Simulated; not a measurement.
Q: Charge is removed step by step from the 4f down level of neutral roentgenium, starting from [Xe] 4f(up 7, down 7) 5d10 5f14 6s2 6p6 6d10 7s1. Level of theory: scalar-relativistic Kohn-Sham, r2SCAN, spin-polarised, spherical densities, finite nucleus; open shells are filled with parallel spins first (spin-orbit coupling, left out, can overturn this in heavy ions); meta-GGA in the generalised Kohn-Sham scheme; Fermi nuclear charge, rms radius 6.05 fm (estimated from 0.836 A^(1/3) + 0.57 fm) (a radial shooting solver on a logarithmic mesh with Libxc functionals). At the starting occupation the eigenvalue is -951.91 eV. Estimate the energy to remove one whole electron from this level, the eigenvalue at the end, and how far E(n) bends from a straight line.

A: Delta-SCF 972.76 eV; final eigenvalue -997.44 eV; the deviation from the straight line is -5.682 eV at 0.5 electron removed, the largest on the grid computed. Slater's transition state (half an electron removed) gives 974.33 eV. Integrating minus the eigenvalue over the occupation (Janak's theorem) gives 974.45 eV. In this scalar-relativistic scheme the density is built from large components alone, so the theorem holds only approximately. The mean slope of the eigenvalue, de/dn, is 45.5 eV per electron.

Time and hardware: 11 timed runs behind this needed 0.34 s of wall time each, on one thread (processor not recorded).
